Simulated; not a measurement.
The structure below was handed to an optimiser as a first guess. GeF(CH3)3, start shape: tetrahedral.

```xyz
14

Ge     0.0000     0.0000     0.4975
F      0.0000     0.0000     2.2100
C      1.7879     0.0000    -0.1347
H      2.4735     0.0000     0.7128
H      1.9597    -0.8898    -0.7403
H      1.9597     0.8898    -0.7403
C     -0.8940     1.5484    -0.1347
H     -0.4723     1.8455    -1.0949
H     -1.9553     1.3317    -0.2559
H     -0.7689     2.3592     0.5830
C     -0.8940    -1.5484    -0.1347
H     -0.4723    -1.8455    -1.0949
H     -0.7689    -2.3592     0.5830
H     -1.9553    -1.3317    -0.2559
```
Charge 0, spin multiplicity 1.

The numbers are results of PBE0/def2-TZVP, restricted as run, not measurements.

After 12 energy evaluations the energy has fallen by 23.67 kJ/mol and the intended bonds are there, in a shape that is tetrahedral. The end point (Cs): first-order saddle, 107i cm⁻¹. The lowest imaginary mode moves mainly H4, H5, H6. The symmetry of the start probably held the run here.
Followed downhill from there, the structure relaxes by a further 2.83 kJ/mol and now the bonds are those of the previous point, in a shape that is tetrahedral (now against before: another conformation, F–Ge–C–H torsions 60° against 0/60/119°). The end point (C3v): minimum.

Final geometry:
Distances (Å): Ge1–F2 1.759, Ge1–C3 1.944, Ge1–C7 1.944, Ge1–C11 1.944, C3–H4 1.091, C3–H5 1.091, C3–H6 1.092, C7–H8 1.092, C7–H9 1.091, C7–H10 1.091, C11–H12 1.092, C11–H13 1.091, C11–H14 1.091; angles (°): F2–Ge1–C3 105.1, F2–Ge1–C7 105.1, F2–Ge1–C11 105.1, C3–Ge1–C7 113.5, C3–Ge1–C11 113.5, C7–Ge1–C11 113.5, Ge1–C3–H4 110.1, Ge1–C3–H5 110.1, Ge1–C3–H6 110.7, H4–C3–H5 108.7, H4–C3–H6 108.6, H5–C3–H6 108.6, Ge1–C7–H8 110.7, Ge1–C7–H9 110.1, Ge1–C7–H10 110.1, H8–C7–H9 108.6, H8–C7–H10 108.6, H9–C7–H10 108.7, Ge1–C11–H12 110.7, Ge1–C11–H13 110.1, Ge1–C11–H14 110.1, H12–C11–H13 108.6, H12–C11–H14 108.6, H13–C11–H14 108.7.

Bonds are judged by distance (1.2 times the sum of covalent radii, 1.32 for bridging hydrogen, 1.5 where pieces are held stiffly; atoms across a flat four-ring of two O, N, S or halogen bridges, and doubly bridged s-block atoms, are not joined).
